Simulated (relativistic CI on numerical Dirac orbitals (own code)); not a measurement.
## Energy levels of Mc XLIX

These numbers are calculated, not measured: Dirac-Coulomb-Breit CI, separate exchange-only KLI orbitals for each configuration, a model potential for QED, unscaled Slater integrals (own radial code, finite nucleus).

Configurations in the expansion (outside the closed core [Kr] 4d10): 4f14 5s2 5p5, 4f14 5s2 5p4 5d, 4f14 5s 5p6, 4f14 5s2 5p4 5f, 4f14 5s 5p5 5d, 4f14 5s2 5p4 5g, 4f14 5s 5p5 5f, 4f14 5s2 5p3 5d 5f, 4f14 5s 5p5 5g, 4f14 5s2 5p4 6s, 4f13 5s2 5p6, 4f14 5s 5p4 5d2, 4f14 5p6 5d, 4f14 5s2 5p4 6p, 4f14 5p6 5f, 4f14 5s2 5p3 5f 6s, 4f14 5s 5p4 5d 6s, 4f14 5s2 5p4 6d, 4f14 5p6 6s, 4f14 5s 5p5 6s, 4f13 5s2 5p5 5d, 4f14 5s2 5p3 5f 5g, 4f14 5s 5p4 5d 5g, 4f14 5p6 5g, 4f14 5p5 5d2, 4f14 5p4 5d3, 4f14 5p4 5d2 5f, 4f14 5p4 5d2 5g, 4f14 5s2 5p3 5d 6s, 4f14 5s2 5p2 5d2 6s, 4f14 5s2 5p2 5d 5f 6s, 4f14 5s 5p3 5d2 6s, 4f14 5s2 5p2 5d 5g 6s, 4f14 5s 5p3 5d 5f 6s, 4f14 5s2 5p3 6s2, 4f14 5s2 5p2 5d 6s2, 4f14 5s2 5p2 5f 6s2, 4f14 5s 5p3 5d 6s2, 4f14 5s2 5p2 5g 6s2, 4f14 5s 5p3 5f 6s2. Double excitations out of closed p, d and f shells are left out; levels of such configurations are missing from the list, as are those of other unlisted configurations, and high levels can miss mixing partners. These lack a partner that the ground configuration has and come out too high: 4f14 5s2 5p4 6s, 4f13 5s2 5p6, 4f14 5s2 5p4 6p, 4f14 5s2 5p4 6d, 4f13 5s2 5p5 5d.

The lowest level is 4f14 5s2 5p5 2P°_3/2, with 100 % of that term; Hund's rules for 4f14 5s2 5p5 give 2P° with J = 3/2, in agreement.

```tsv
No.	Configuration	Term	J	E (Ry)	%	Lifetime (s)	jj configuration (%)
1	4f14 5s2 5p5	2P°	3/2	0.0000	100		5p3/2^3 (100)
2	4f14 5s2 5p4 5d	4D	3/2	12.6476	33	9.99e-11	5p3/2^2 5d3/2 (100)
3	4f14 5s2 5p4 5d	4D	5/2	12.8884	35	4.59e-11	5p3/2^2 5d3/2 (98)
4	4f14 5s2 5p4 5d	4P	1/2	12.9107	51	9.12e-12	5p3/2^2 5d3/2 (99)
5	4f14 5s2 5p4 5d	2F	7/2	12.9917	37	5.22e-03	5p3/2^2 5d3/2 (100)
6	4f14 5s2 5p4 5d	2D	3/2	13.6258	67	7.95e-11	5p3/2^2 5d3/2 (99)
7	4f14 5s2 5p4 5d	2F	7/2	16.4216	49	1.43e-06	5p3/2^2 5d5/2 (100)
8	4f14 5s2 5p4 5d	4F	9/2	16.4946	67	1.60e-06	5p3/2^2 5d5/2 (100)
9	4f14 5s2 5p4 5d	2P	1/2	16.8249	60	1.91e-12	5p3/2^2 5d5/2 (98)
10	4f14 5s2 5p4 5d	2D	5/2	17.3972	55	1.08e-10	5p3/2^2 5d5/2 (100)
11	4f14 5s2 5p4 5d	2P	3/2	17.8467	44	5.53e-13	5p3/2^2 5d5/2 (98)
12	4f14 5s2 5p4 5d	2D	5/2	18.1424	63	3.87e-13	5p3/2^2 5d5/2 (97)
13	4f14 5s2 5p5	2P°	1/2	23.2475	100	2.13e-09	5p1/2 5p3/2^4 (100)
14	4f14 5s 5p6	2S	1/2	32.3764	92	1.67e-13	5s (92)
15	4f14 5s2 5p4 5f	2F°	5/2	33.2637	42	5.85e-13	5p3/2^2 5f5/2 (99)
16	4f14 5s2 5p4 5f	2D°	3/2	33.3799	39	5.84e-13	5p3/2^2 5f5/2 (98)
17	4f14 5s2 5p4 5f	4F°	7/2	33.4986	38	5.51e-13	5p3/2^2 5f5/2 (92)
18	4f14 5s2 5p4 5f	4D°	1/2	33.5811	67	5.87e-13	5p3/2^2 5f5/2 (99)
19	4f14 5s2 5p4 5f	2G°	9/2	33.6136	37	4.98e-13	5p3/2^2 5f5/2 (99)
20	4f14 5s2 5p4 5f	2F°	5/2	34.2128	60	5.42e-13	5p3/2^2 5f5/2 (91)
21	4f14 5s2 5p4 5f	2G°	9/2	34.4170	50	7.33e-13	5p3/2^2 5f7/2 (99)
22	4f14 5s2 5p4 5f	4G°	11/2	34.4913	67	6.93e-13	5p3/2^2 5f7/2 (100)
23	4f14 5s2 5p4 5f	2D°	3/2	34.7840	48	8.28e-13	5p3/2^2 5f7/2 (98)
24	4f14 5s2 5p4 5f	2F°	7/2	35.0676	59	8.01e-13	5p3/2^2 5f7/2 (93)
25	4f14 5s2 5p4 5f	2D°	5/2	35.2035	48	8.01e-13	5p3/2^2 5f7/2 (91)
26	4f14 5s2 5p4 5f	2F°	7/2	35.3642	64	7.44e-13	5p3/2^2 5f7/2 (99)
27	4f14 5s2 5p4 5d	4D	1/2	35.5794	81	6.23e-12	5p1/2 5p3/2^3 5d3/2 (98)
28	4f14 5s2 5p4 5d	4F	3/2	35.9231	35	3.60e-11	5p1/2 5p3/2^3 5d3/2 (98)
29	4f14 5s2 5p4 5d	4F	5/2	36.1320	50	4.05e-12	5p1/2 5p3/2^3 5d3/2 (99)
30	4f14 5s2 5p4 5d	2G	7/2	36.2049	59	3.62e-09	5p1/2 5p3/2^3 5d3/2 (99)
```

Energies count from the lowest computed level; ° marks odd parity; lifetimes are radiative, by E1, M1, E2, M2, E3 decay to levels of this space only. Filled j subshells are mostly left out of the jj labels.

The mean weight of the leading LS term, summed over parents, in these 30 levels is 57 %, and that of the leading jj configuration (from the same eigenvectors) 98 %, so jj coupling describes them better and the LS labels are nominal.

At this charge energies of transitions that change n are usually good to better than 1 %, and those within a shell (Δn = 0) to a few per cent.

LS names give the leading component of a level, which can be under half, so a name can repeat, a term be missing and a line seem to break the LS rules.

The calculation behind this took 8 s of wall time on one thread of Intel Xeon 6975P-C (Granite Rapids). The host was shared with other jobs.
